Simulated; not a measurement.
All-electron atom: the actinium ion Ac2+ in [Rn] 7s1 (the NIST ground configuration). Method: Dirac Kohn-Sham, BLYP, spin-unpolarised, spherical densities, finite nucleus; Fermi nuclear charge, rms radius 5.6697 fm; computed with a radial shooting solver on a logarithmic mesh with Libxc functionals.

Unscreened Slater integrals over Kohn-Sham orbitals (cm^-1). Large and small components are both included.

integral          value
F0(7s1/2,7s1/2)   53173
F0(7s1/2,6p3/2)   63601
G1(7s1/2,6p3/2)  8152.2
F0(7s1/2,6p1/2)   64715
G1(7s1/2,6p1/2)  5357.3
F0(7s1/2,6s1/2)   65682
G0(7s1/2,6s1/2)  3220.0
F0(6p3/2,6p3/2)   98155
F2(6p3/2,6p3/2)   53762
F0(6p3/2,6p1/2)  103500
G2(6p3/2,6p1/2)   54063
F0(6p3/2,6s1/2)  108070
G1(6p3/2,6s1/2)   64690
F0(6p1/2,6p1/2)  110270
F0(6p1/2,6s1/2)  116220
G1(6p1/2,6s1/2)   79522
F0(6s1/2,6s1/2)  123590

Run time: the run behind this needed 0.17 s of wall time on one thread (processor not recorded).
